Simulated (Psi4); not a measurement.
CHN, charge +1, doublet, at a GFN2-xTB geometry (a state made from the parent by changing its charge; the spin is typed, not shown lowest).

Input for Psi4:
```
memory 2 GB

molecule mol {
1 2
  C    -0.000000   -0.000000   -0.483127
  N     0.000000    0.000000    0.641659
  H    -0.000000   -0.000000   -1.592853
}

set basis 3-21g
set reference uks

energy('blyp')
print_variables()
```

**Question.** What does this run give for the total energy, <S^2>, number of basis functions, nuclear repulsion energy?

**Answer.** 
- total energy: -2513.8826 eV
- <S^2>: 0.763
- number of basis functions: 20
- nuclear repulsion energy: 24.2786 Eh

These values belong to the state on which the SCF converged: the unpaired electron sits in a σ orbital (²Σ⁺) and both π orbitals are full. The true ground state of HCN⁺ is ²Π, with the hole in a π orbital, and this run doesn't show which of the two lies lower at this level.
